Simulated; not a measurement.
Reactions of C5H5In, SMILES `C#[C][In]([CH3])[C]#C`.

Isolated molecules relaxed with PBE0-D4/def2-TZVP; ΔE leaves out vibrations. CCSD(T)/CBS adds triple-zeta CCSD(T) − MP2 to the extrapolated MP2 energy (def2 sets, frozen cores). This one scheme is used for every species, atoms too. For atomizations the MP2-based limit and the directly extrapolated one differ by several kJ/mol either way, and by 10 to 25 for some Ge, Se and Sn compounds, so smaller differences from it don't rank the levels. Double bonds are as drawn, so ΔE can hold a change between cis and trans. DFT in def2-TZVPP. No spin–orbit coupling; open shells (•) take unrestricted orbitals. Spin–orbit coupling would lower the free atoms: a little for C; strongly for In. Elements past krypton have def2 core potentials. For I, In outer-core shells are correlated without core-valence functions, so the limit isn't a true one: a few kJ/mol of doubt a bond, and 10 to 20 or more in all where bonds break to atoms. Each species was taken in one conformer, which may not be the lowest.

```json
{"reaction": "`C#[C][In]([CH3])[C]#C` + `CC[SiH2]I` → `C#[C][In]([CH3])[I]` + `C#C[SiH2]CC`", "CCSD(T)/CBS(def2) (kcal/mol)": "-17.9"}
{"reaction": "`C#[C][In]([CH3])[C]#C` + HI → `C#[C][In]([CH3])[I]` + acetylene", "CCSD(T)/CBS(def2) (kcal/mol)": "-30.8"}
{"reaction": "`C#[C][In]([CH3])[C]#C` + CH₄ → `C#[C][In]([CH3])[CH3]` + acetylene", "CCSD(T)/CBS(def2) (kcal/mol)": "13.2"}
{"reaction": "`C#[C][In]([CH3])[C]#C` + `CC[SiH3]` → `C#[C][In]([CH3])[CH3]` + `C#CC[SiH3]`", "CCSD(T)/CBS(def2) (kcal/mol)": "4.8"}
{"reaction": "`C#[C][In]([CH3])[C]#C` → 5 C• + 5 H• + In•", "CCSD(T)/CBS(def2) (kcal/mol)": "?"}
{"reaction": "`C#[C][In]([CH3])[C]#C` + `C#[C][Al]([CH3])[C]#C` → `C#[C][In]([C]#C)[C]#C` + `C#[C][Al]([CH3])[CH3]`", "CCSD(T)/CBS(def2) (kcal/mol)": "?"}
{"reaction": "`C#[C][In]([CH3])[C]#C` + `[SiH3]/C=C/I` → `C#[C][In]([CH3])[I]` + `C#C/C=C\\[SiH3]`", "CCSD(T)/CBS(def2) (kcal/mol)": "-37.4"}
{"reaction": "`C#[C][In]([CH3])[C]#C` + `C/C=C\\F` → `C#[C][In]([CH3])[CH3]` + `C#C/C=C/F`", "CCSD(T)/CBS(def2) (kcal/mol)": "6.8"}
{"reaction": "`C#[C][In]([CH3])[C]#C` + acetylene → `C#[C][In]([C]#C)[C]#C` + CH₄", "CCSD(T)/CBS(def2) (kcal/mol)": "?"}
```

Fill in the missing values. (Best estimate.)

The program gave: `C#[C][In]([CH3])[C]#C` → 5 C• + 5 H• + In•: +1073.5 kcal/mol; `C#[C][In]([CH3])[C]#C` + `C#[C][Al]([CH3])[C]#C` → `C#[C][In]([C]#C)[C]#C` + `C#[C][Al]([CH3])[CH3]`: +5.8 kcal/mol; `C#[C][In]([CH3])[C]#C` + acetylene → `C#[C][In]([C]#C)[C]#C` + CH₄: -11.3 kcal/mol.

Largest T1 diagnostic: 0.015, for In•.

Wall-clock times of runs on species here (2 to 13 atoms): PBE0-D4/def2-TZVPP single point (17 runs), 0.25 to 3.9 s each on 2 to 4 threads, plus one NVIDIA H100 GPU for one of the runs; PBE0-D4/def2-TZVP relaxation (17 runs), 0.85 s to 2.4 min each on 2 to 4 threads, plus one NVIDIA H100 GPU for one of the runs; CCSD(T)/def2-TZVPP single point (17 runs), 0.55 s to 6.4 min each on 2 to 4 threads, plus one NVIDIA H100 GPU for one of the runs; PBE0-D4/def2-TZVP vibrational analysis (12 runs), 1.7 s to 3.6 min each on 2 to 4 threads, plus one NVIDIA H100 GPU for one of the runs. They ran on various AMD EPYC, Arm Neoverse and Intel Xeon processors (where recorded). Some hosts and some GPUs were shared, so the times are rough. The program was a development build.
